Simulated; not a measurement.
Reactions of CH7BGeOSi, SMILES `B[SiH]([GeH3])C=O`.

Isolated molecules relaxed with PBE0-D4/def2-TZVP; ΔE leaves out vibrations. CCSD(T)/CBS adds triple-zeta CCSD(T) − MP2 to the extrapolated MP2 energy (def2 sets, frozen cores). This one scheme is used for every species. DFT in def2-TZVPP. For Ge outer-core shells are correlated without core-valence functions, which leaves a few kJ/mol of doubt a bond. Scalar relativity is left out up to krypton. One conformer a species, not always the lowest.

```csv
reaction,CCSD(T)/CBS(def2) (eV)
`B[SiH]([GeH3])C=O` + `NBCF` → `N[B]([GeH3])CF` + `B[SiH2]C=O`,0.48
`B[SiH]([GeH3])C=O` + `CCCCCCC` → `CCCCC(C=O)CC` + `B[SiH2][GeH3]`,-0.09
`B[SiH]([GeH3])C=O` + `[CH3][AlH][CH3]` → `[CH3][AlH][CH2][GeH3]` + `B[SiH2]C=O`,?
`B[SiH]([GeH3])C=O` + `C[SiH2]O` → `C[SiH2][O][GeH3]` + `B[SiH2]C=O`,-0.06
`B[SiH]([GeH3])C=O` + `CCN[SiH2]Cl` → `CC[N]([GeH3])[SiH2]Cl` + `B[SiH2]C=O`,?
`B[SiH]([GeH3])C=O` + `N[SiH2][SiH3]` → `[SiH3][SiH2][NH][GeH3]` + `B[SiH2]C=O`,0.21
`B[SiH]([GeH3])C=O` + `[AlH2][SiH3]` → `[AlH2][SiH2][GeH3]` + `B[SiH2]C=O`,0.04
`B[SiH]([GeH3])C=O` + `OC[SiH2]O` → `O=CO[SiH2]CO` + `B[SiH2][GeH3]`,-0.48
```

(1) Fill in the missing values. (Estimate.)

Largest T1 diagnostic: 0.016, for `B[SiH2]C=O`.

## Answers

(1) Computed: `B[SiH]([GeH3])C=O` + `[CH3][AlH][CH3]` → `[CH3][AlH][CH2][GeH3]` + `B[SiH2]C=O`: +0.32 eV; `B[SiH]([GeH3])C=O` + `CCN[SiH2]Cl` → `CC[N]([GeH3])[SiH2]Cl` + `B[SiH2]C=O`: +0.21 eV.

Wall times of runs on species here (7 to 25 atoms): PBE0-D4/def2-TZVPP single point (19 runs), 1.6 to 8.5 s each on 2 to 4 threads, plus one NVIDIA H100 GPU for 3 of the runs; PBE0-D4/def2-TZVP vibrational analysis (12 runs), 44 s to 3 min each on 2 to 4 threads, plus one NVIDIA H100 GPU for one of the runs. They ran on various AMD EPYC, Arm Neoverse and Intel Xeon processors (where recorded). Some hosts and some GPUs were shared with other jobs. The program was a development build.
